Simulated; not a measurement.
Energy profile

The step: CH₅ClGaN ([CH3][Ga]([NH2])[Cl]) → GaNHCl ([NH][Ga][Cl]) + CH₄; bonds formed: C2–H4; bonds broken: Ga1–C2, N3–H4 (atoms numbered as in the saddle structure below).

```
9
angstrom
Ga -0.6979 0.0095 -0.9800
C 0.6006 0.5754 0.7490
N -0.4500 -1.6165 -0.3748
H 0.2459 -0.6796 0.4516
Cl -1.3021 1.7093 -2.0950
H -0.0998 1.2865 1.1941
H 1.3596 1.1087 0.1717
H 1.1329 0.1179 1.5913
H -0.7892 -2.5113 -0.7078
```

Electronic energies by CCSD(T) at an estimated basis limit (MP2 extrapolated from triple and quadruple zeta, plus CCSD(T) − MP2 in triple zeta), on PBE0-D4/def2-TZVP structures; CH5ClGaN, singlet; no counterpoise correction. Program: an electronic-structure code. Basis: def2-TZVPP and def2-QZVPP. Cores are frozen in the correlated methods. Filled d shells of the heavier atoms are correlated. The def2 sets are not built for correlating such inner shells, so the correlated values are less sure here. Extrapolation: Hartree–Fock as exp(−7.88 √X), correlation as X^−2.97.

Q: Give the profile in kJ/mol, counted from the start structure. (Judge from chemistry; the value comes from the calculation.)

A: The calculation gives:
```csv
point,kJ/mol
start structure,0.0
saddle,348.6
end structure,243.5
"separated: GaNHCl (linked as [NH][Ga][Cl]; Ga1, N3, Cl5, H9; singlet) + CH4 (C2, H4, H6, H7, H8; singlet)",252.5
```

T1 diagnostic: at most 0.020. The restricted Hartree–Fock reference is unstable towards an unrestricted one at one or more of these structures.

For scale, one of the runs: CCSD(T)/def2-TZVPP, 222 basis functions, launched by `dft run in.yaml --threads 4 --pin off --events-out ev --progress --plain --max-ram 9574MiB`. Hardware: 4 CPU threads of an AMD EPYC 7B13, shared host. Wall time 81 s; peak host memory 3.4 GiB.
